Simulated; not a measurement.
Start from `[CH3][Ga]([OH])[OH]` and change one atom or group to get `[OH][Ga]([OH])[CH2]F`.

PBE0-D4/def2-TZVP geometries, multiplicity 1. Each molecule was computed in one conformer, which needn't be the lowest.

Scalar relativity is left out up to krypton.

```tsv
property	`[CH3][Ga]([OH])[OH]`
size of the dipole moment (B3LYP/def2-TZVPP) / D	0.52
HOMO–LUMO gap (PBE0/def2-TZVPP) / eV	8.30
HOMO energy (ωB97M-V/def2-TZVPP) / eV	-11.02
HOMO–LUMO gap (B3LYP/def2-TZVPP) / eV	7.65
LUMO energy (PBE0/def2-TZVPP) / eV	-0.23
LUMO energy (ωB97M-V/def2-TZVPP) / eV	1.39
```

Task: Give the same properties after the change, and the shifts. (Estimate.)

Result: Computed: 
```
                                        property  `[OH][Ga]([OH])[CH2]F`  shift
size of the dipole moment (B3LYP/def2-TZVPP) / D                    0.68   0.16
            HOMO–LUMO gap (PBE0/def2-TZVPP) / eV                    8.03  -0.27
           HOMO energy (ωB97M-V/def2-TZVPP) / eV                  -10.69   0.33
           HOMO–LUMO gap (B3LYP/def2-TZVPP) / eV                    7.44  -0.21
              LUMO energy (PBE0/def2-TZVPP) / eV                   -0.36  -0.13
           LUMO energy (ωB97M-V/def2-TZVPP) / eV                    1.32  -0.07
```

With PBE0 the HOMO rises by 0.13 eV and the LUMO falls by 0.13 eV, so the gap narrows by about 0.26 eV. PBE moves the HOMO by -0.09 eV and ωB97M-V by 0.33 eV. Dipoles are sizes alone; their direction can turn.

B3LYP here is the variant with VWN-RPA as its local correlation; programs differ in this.

Positive LUMOs are unbound, so they and the gaps depend on the basis.

Wall-clock times of runs on species here (9 atoms): PBE0-D4/def2-TZVPP single point (2 runs), 1.8 to 2.4 s each; B97M-V/def2-TZVPP single point, 3.9 s; wB97M-V/def2-TZVPP single point (2 runs), 5.5 to 9 s each; PBE0-D4/def2-TZVP relaxation (2 runs), 11 to 20 s each; PBE0-D4/def2-TZVP vibrational analysis, 69 s. They ran on 4 threads of Arm Neoverse V2 or Intel Xeon Platinum 8488C. The hosts were shared, so the times are rough. The program was a development build.
